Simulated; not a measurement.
Kinetic energies: the exact non-interacting value of the Kohn-Sham orbitals and orbital-free approximations, as 100 (|E| - |E exact|)/|E exact|, negative where the magnitude is too small. Species: Kr3+ [Ar] 3d10 4s2 4p3; H 1s1; Ge3+ [Ar] 3d10 4s1; Tl3+ [Xe] 4f14 5d10; Al+ [Ne] 3s2. All-electron calculation, non-relativistic Kohn-Sham, PBE, spin-polarised, spherical densities, point nucleus. Program: a radial shooting solver on a logarithmic mesh with Libxc functionals. Every spin shell is full or empty, so the densities are truly spherical. Functionals are evaluated on that one density, not self-consistently.

\begin{tabular}{lrrrrr}
functional & Kr3+ & H & Ge3+ & Tl3+ & Al+ \\ \hline
exact (hartree) & 2749.23 & 0.494812 & 2073.26 & 18959.3 & 241.635 \\
Thomas-Fermi & -5.88 & -8.99 & -6.18 & -4.60 & -7.72 \\
von Weizsacker & -53.56 & 0.00 & -51.66 & -64.74 & -35.21 \\
TF + vW/5 & +3.40 & +11.01 & +3.49 & +2.45 & +5.24 \\
LC94 & +0.03 & +1.69 & -0.05 & +0.02 & +0.13 \\
APBEK & +0.11 & +1.56 & +0.04 & +0.05 & +0.27 \\
revAPBEK & +0.33 & +2.46 & +0.27 & +0.18 & +0.67 \\
Perdew 92 & -0.71 & +2.14 & -0.80 & -0.67 & -0.51 \\
LKT & +21.84 & +61.68 & +22.85 & +15.84 & +33.19 \\
DePristo-Kress & -0.08 & +1.98 & -0.14 & -0.20 & -0.03 \\
Ernzerhof & -0.38 & +5.74 & -0.43 & -0.47 & +0.20 \\
\end{tabular}

Timing: 5 timed runs behind this took 0.08 to 0.3 s of wall time each (median 0.19 s), on one thread (processor not recorded).
